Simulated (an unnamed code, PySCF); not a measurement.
Reaction 2 R1 → P1, each structure at its B3LYP-D3(BJ)/def2-SVP stationary point, reached from a drawn start (curvature not checked).
R1: GaI3 (SMILES [I][Ga]([I])[I]), charge 0, multiplicity 1.
P1: Ga2I6 (SMILES [I][Ga-]1([I])[I+][Ga-]([I])([I])[I+]1), charge 0, multiplicity 1.

P less R. No zero-point or thermal terms; no spin–orbit coupling.

Frozen-core correlation throughout. In cc and def2 sets filled d and f shells under p-block atoms count as core. CBS(a, b) extrapolates the correlation energy as X⁻³ and adds the Hartree–Fock energy of set b.

Run with the unnamed code (Gaussian basis) for Hartree–Fock, density functionals and correlated methods; PySCF for the D3/D4 terms. No computed number here is a measurement. Elements past Kr take the def2 small-core potentials, without spin–orbit coupling.

```json
[
 {"level": "PBE-D3(BJ)/def2-TZVPP", "reaction energy (kJ/mol)": "-85.8"},
 {"level": "BLYP-D3(BJ)/def2-TZVPP", "reaction energy (kJ/mol)": "-84.9"},
 {"level": "BLYP-D4/def2-TZVPP", "reaction energy (kJ/mol)": "-84.9"},
 {"level": "r2SCAN/def2-TZVPP", "reaction energy (kJ/mol)": "-73.2"},
 {"level": "r2SCAN-D3(BJ)/def2-TZVPP", "reaction energy (kJ/mol)": "-83.0"},
 {"level": "r2SCAN-D4/def2-TZVPP", "reaction energy (kJ/mol)": "-82.0"},
 {"level": "B3LYP/def2-TZVPP", "reaction energy (kJ/mol)": "-30.0"},
 {"level": "wB97X-V/def2-TZVPP", "reaction energy (kJ/mol)": "-79.2"},
 {"level": "MP2/CBS(def2-TZVPP, def2-QZVPP)", "reaction energy (kJ/mol)": "…"}
]
```

Complete the blanks.


- MP2/CBS(def2-TZVPP, def2-QZVPP), reaction energy (kJ/mol): -97.9

The unnamed code is a quantum-chemistry and plane-wave program.
